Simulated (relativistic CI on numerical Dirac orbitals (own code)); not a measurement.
Method of calculation: Dirac-Coulomb-Breit CI, KLI orbitals optimised for each configuration, model QED (radiative potential, 1s self-energy scaled to tabulated hydrogen-like ionisation energies), unscaled Slater integrals (own radial code, finite nucleus).

The strongest absorption lines from the ground level of an ion, among the configurations computed and to levels below about 34900 eV (vacuum wavelength in nm, gf): 0.04444 (1.1), 0.04446 (1.2), 0.04656 (0.57), 0.04764 (0.55), 0.06117 (1.4), 0.06138 (2), 0.06139 (2.7), 0.13798 (0.55).

Which ion is it?
A. Fl105+
B. Sg97+
C. Cf89+
D. Sg99+

B. Sg97+ has 9 electrons and the ground level 2s²2p⁵ ²P°3/2; the strongest line goes to 2s²2p⁴3d ²D5/2. The pattern of lines fixes the number of electrons, and along that sequence the line energies rise steadily with the charge (about as its square where n changes within one kind of shell, about linearly where n is kept but much faster in heavy ions where fine structure, which grows about as Z⁴, sets the gap, and irregularly where shells cross), which fixes Z. Configurations outside the model, such as inner-shell arrays, can give stronger lines. At this charge energies of transitions that change n are usually good to better than 1 %, and those within a shell (Δn = 0) to a few per cent.

LS names give the leading component of a level, which can be under half, so a name can repeat, a term be missing and a line seem to break the LS rules.

The run behind this took 1.1 s of wall time on one thread (processor not recorded).
